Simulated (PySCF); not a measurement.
Species: C3H10BFS.
InChI=1S/C3H10BFS/c1-6(4)3-2-5/h2-3H2,1,4H3/t6-/m1/s1

A linear-response calculation (PySCF, def2-SVPD basis, gas phase, vertical, core orbitals frozen in the response) gave these numbers; the functional is withheld.

Orbital energies (eV): HOMO-3 -11.35, HOMO-2 -10.13, HOMO-1 -9.92, HOMO -9.35, LUMO 0.77, LUMO+1 1.07, LUMO+2 1.25.

```csv
state,E (eV),f,"main configurations (H = HOMO, L = LUMO)"
S1,7.02,0.014,"H→L+1 (34%), H→L (21%), H→L+2 (14%)"
S2,7.43,0.021,"H→L (52%), H→L+1 (27%)"
S3,7.77,0.014,"H→L+3 (26%), H→L+2 (26%), H→L (13%)"
S4,7.91,0.037,"H-2→L (22%), H→L+3 (20%), H-2→L+1 (17%)"
S5,7.96,0.035,"H→L+2 (38%), H→L+3 (22%), H-2→L+1 (14%)"
S6,8.10,0.067,"H-1→L+1 (31%), H-1→L (31%), H-1→L+2 (13%)"
```

Triplets (Tamm–Dancoff): T1 6.38 eV, H→L+1 (34%), H→L+2 (14%), H→L (12%); T2 7.00 eV, H→L+3 (30%), H→L+4 (23%); T3 7.27 eV, H→L (56%), H→L+1 (18%); T4 7.57 eV, H-2→L+1 (28%), H-2→L (18%), H-2→L+2 (15%).

Vertical ionisation energy by ΔSCF with the same functional: 10.20 eV. Mean static polarisability: 77.8 au.

**Question.** Name the functional.
A. CAM-B3LYP
B. PBE0
C. PBE
D. HF

**Answer.** A. CAM-B3LYP is range-separated, 19% exact exchange at short range and 65% at long range (ω = 0.33 bohr⁻¹). In this run −ε(HOMO) = 9.35 eV differs from the ΔSCF value by -0.85 eV, and S1 differs from the orbital gap of 10.12 eV by -3.10 eV. The ratio −ε(HOMO)/IP is 0.92. Usual ranges for neutral molecules in this basis: 0.85 to 0.93 with CAM-B3LYP, 0.5 to 0.7 with PBE, 0.7 to 0.83 with PBE0; Hartree–Fock can't fall below 1, since the ion's relaxation only lowers the ΔSCF value. The other options: PBE, a GGA without exact exchange; HF, time-dependent Hartree–Fock, 100% exact exchange; PBE0, a global hybrid with 25% exact exchange.

Method used: TDDFT CAM-B3LYP/def2-SVPD, vertical, gas phase, core orbitals frozen in the response (PySCF). The structure is a single PBE0-D3(BJ)/def2-SVP conformer in the gas phase; no vibrational or solvent corrections.

Conformer computed: `[BH3-:1][S@+:2]([CH3:3])[CH2:4][CH2:5][F:6]`: B1–S2–C4–C5 39°, S2–C4–C5–F6 178°.

Without π bonds the low states may be Rydberg-like; a valence basis with one diffuse set may place them up to an eV too high.

Time and hardware: the TDDFT CAM-B3LYP/def2-SVPD run behind this (16 atoms in its input) took 6.1 min of wall time on one thread (processor not recorded).
